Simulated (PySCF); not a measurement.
Forms of one composition: C2B10H12. Gas-phase values, no solvent. Each species was relaxed from one start; no search for lower structures was made at this level.

Calculation: PBE0-D3(BJ)/def2-SVP // B3LYP-D3(BJ)/def2-SVP in PySCF. All candidates: neutral, multiplicity 1. 

The HOMO–LUMO gap comes out as 8.89 eV and the dipole moment comes out as 2.74 D. The hole reorganisation energy (four-point) is 1.239 eV.

Question: Identify which member has these values.
A) meta-carborane
B) para-carborane
C) ortho-carborane

Answer: A, meta-carborane. The others give ortho-carborane: 8.65 eV, 4.36 D, 1.204 eV; para-carborane: 8.99 eV, 0.00 D, 0.860 eV
